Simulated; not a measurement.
Reactions of CH8AlNSi, SMILES `C[SiH2][NH][AlH2]`.

Calculated with an electronic-structure code (gas phase, PBE0-D4/def2-TZVP geometries, no zero-point term in ΔE). CCSD(T)/CBS adds triple-zeta CCSD(T) − MP2 to the extrapolated MP2 energy (def2 sets, frozen cores). This one scheme is used for every species. Functionals use def2-TZVPP. def2 core potentials past Kr. For As, Br, K, Sn, Ti outer-core shells are correlated without core-valence functions, which leaves a few kJ/mol of doubt a bond. Scalar relativity is left out up to krypton. One conformer a species, not always the lowest.

```csv
reaction,ωB97X-V (eV)
`C[SiH2][NH][AlH2]` → `CN[SiH2][AlH2]`,2.09
`C[SiH2][NH][AlH2]` + `B[CH2][SnH2][CH3]` → `[CH3][SnH2][AlH2]` + `BCN[SiH2]C`,1.68
`C[SiH2][NH][AlH2]` + `OC[SiH2][AsH2]` → `C[SiH2][SiH2][AsH2]` + `OC[NH][AlH2]`,0.76
`C[SiH2][NH][AlH2]` + `[SH][Ti]([Cl])([Cl])[Cl]` → `C[SiH2][S][Ti]([Cl])([Cl])[Cl]` + `[NH2][AlH2]`,-0.24
`C[SiH2][NH][AlH2]` + `[K][Br]` → `[AlH2][NH][SiH2]Br` + `[CH3][K]`,2.50
`C[SiH2][NH][AlH2]` → `N[CH]([AlH2])[SiH3]`,2.60
`C[SiH2][NH][AlH2]` + `C=C=C(Cl)O[SiH3]` → `[AlH2][NH][SiH2]O[SiH3]` + `C=C=C(C)Cl`,-1.77
`C[SiH2][NH][AlH2]` + `C[SiH2][SiH2]Cl` → `C[SiH2][SiH]([AlH2])Cl` + `C[SiH2]N`,1.08
`C[SiH2][NH][AlH2]` + H₂O → `C[SiH2]O` + `[NH2][AlH2]`,-0.38
`C[SiH2][NH][AlH2]` + `OC(O)=CF` → `F[SiH2][NH][AlH2]` + `CC=C(O)O`,-2.10
```

Problem. Give the CCSD(T)/CBS values in the same order. (Best estimate.)

Solution. Computed: 2.17, 1.84, 0.82, -0.30, 2.36, 2.68, -1.87, 1.10, -0.32, -2.23 eV.

Largest T1 diagnostic: 0.026, for `[SH][Ti]([Cl])([Cl])[Cl]`, so its coupled-cluster energy is less sure.

Wall times of runs on species here (2 to 15 atoms): PBE0-D4/def2-TZVPP single point (26 runs), 0.2 to 9.5 s each on 2 to 4 threads, plus one NVIDIA H100 GPU for one of the runs; PBE0-D4/def2-TZVP vibrational analysis (19 runs), 0.8 s to 7.8 min each on 2 to 4 threads, plus one NVIDIA H100 GPU for one of the runs. They ran on various AMD EPYC, Arm Neoverse and Intel Xeon processors (where recorded). Some hosts and some GPUs were shared with other jobs. The program was a development build.
